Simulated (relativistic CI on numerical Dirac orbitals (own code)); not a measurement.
# Radial parameters of Pu LXXXI

Computed by Dirac-Coulomb-Breit CI, separate exchange-only KLI orbitals for each configuration, a model potential for QED, unscaled Slater integrals (own radial code, finite nucleus).

Slater integrals F^k, G^k are unscaled and averaged over j, outside the closed core [Ne]; ζ comes from projecting the Hamiltonian with its Breit term on Σ l·s of the shell.

- 3s2 3p2: F^2(3p,3p) = 715430, ζ(3p) = 6.295e+06 cm⁻¹; <r>(3p) = 0.1338, <r^2>(3p) = 0.0209 (bohr units).
- 3s2 3p 3d: ζ(3p) = 6.2934e+06, F^2(3p,3d) = 728230, G^1(3p,3d) = 755130, G^3(3p,3d) = 508840, ζ(3d) = 790230 cm⁻¹; <r>(3p) = 0.1339, <r^2>(3p) = 0.02092, <r>(3d) = 0.1205, <r^2>(3d) = 0.01676 (bohr units).
- 3s 3p3: F^2(3p,3p) = 715300, G^1(3s,3p) = 924930, ζ(3p) = 6.2956e+06 cm⁻¹; <r>(3s) = 0.1331, <r^2>(3s) = 0.02039, <r>(3p) = 0.1339, <r^2>(3p) = 0.02091 (bohr units).

Averages of the first 10 configurations, taken without configuration mixing, which lowers the lowest level and can move excited configurations by several eV; other configurations of the list can lie among them:

```tsv
Configuration	Parity	States	Average energy above the lowest level (eV)
3s2 3p2	even	15	1556.2
3s2 3p 3d	odd	60	2404.3
3s 3p3	odd	40	2599.3
3s2 3d2	even	45	3264.6
3p4	even	15	3674.7
3s 3p2 3d	even	300	3433.4
3p2 3d2	even	675	5327.0
3s 3p 3d2	odd	540	4279.6
3p3 3d	odd	200	4494.7
3s2 3d 4s	even	20	7118.5
```

The run behind this needed 0.53 s on one thread (processor not recorded).
